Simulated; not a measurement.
Results of a calculation; reference values are marked as such.
All-electron atom: Sg5+ in [Rn] 5f14 6d1. Level of theory: scalar-relativistic Kohn-Sham, LDA (Slater exchange, Perdew-Wang correlation), spin-unpolarised, spherical densities, finite nucleus; Fermi nuclear charge, rms radius 5.97 fm (estimated from 0.836 A^(1/3) + 0.57 fm) (a radial shooting solver on a logarithmic mesh with Libxc functionals).

Unscreened Slater integrals over Kohn-Sham orbitals (eV).

F0(6d,6d): 13.605
F2(6d,6d): 7.4461
F4(6d,6d): 5.0560
F0(6d,5f): 16.649
F2(6d,5f): 5.3219
F4(6d,5f): 2.7450
G1(6d,5f): 2.1889
G3(6d,5f): 1.8693
G5(6d,5f): 1.4788
F0(6d,6p): 15.329
F2(6d,6p): 7.7157
G1(6d,6p): 8.6899
G3(6d,6p): 5.5164
F0(6d,6s): 16.122
G2(6d,6s): 4.2084
F0(5f,5f): 28.836
F2(5f,5f): 14.548
F4(5f,5f): 9.6151
F6(5f,5f): 7.1086
F0(5f,6p): 21.300
F2(5f,6p): 8.8932
G2(5f,6p): 4.8615
G4(5f,6p): 3.7578
F0(5f,6s): 24.876
G3(5f,6s): 7.0540
F0(6p,6p): 18.382
F2(6p,6p): 10.126
F0(6p,6s): 20.111
G1(6p,6s): 12.114
F0(6s,6s): 22.766

Derived for the open shells (J is the average intra-shell exchange parameter used in DFT+U). 6d: Racah B = F2/49 - 5 F4/441 = 0.09464 eV, C = 35 F4/441 = 0.4013 eV, C/B = 4.24, F4/F2 = 0.679, J = (F2 + F4)/14 = 0.8930 eV.

Run time: the run behind this took 2.3 s on one thread (processor not recorded).
